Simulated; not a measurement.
Coulomb parameter of the 6d shell of the dubnium ion Db3+ in the model configuration [Rn] 5f14 6d0.5 7s1.5, as a second difference U = [E(n + 0.5) + E(n - 0.5) - 2 E(n)] / (0.5)^2 with all orbitals relaxed. "Bare": the charge of the atom changes with n. "Screened": the 7s shell takes up the change at fixed total charge, which measures U(6d,6d) + U(7s,7s) - 2 U(6d,7s). Calculated with a radial shooting solver on a logarithmic mesh with Libxc functionals: scalar-relativistic Kohn-Sham, r2SCAN, spin-unpolarised, spherical densities, finite nucleus; meta-GGA in the generalised Kohn-Sham scheme; Fermi nuclear charge, rms radius 5.96 fm (estimated from 0.836 A^(1/3) + 0.57 fm). Estimate both.

Answer. U(bare) = 10.498 eV, U(screened by 7s) = 0.038 eV, against the Slater integral F0(6d,6d) = 12.240 eV with frozen orbitals.

Timing: 5 timed runs behind this took 0.18 to 0.23 s of wall time each (median 0.19 s), on one thread (processor not recorded).
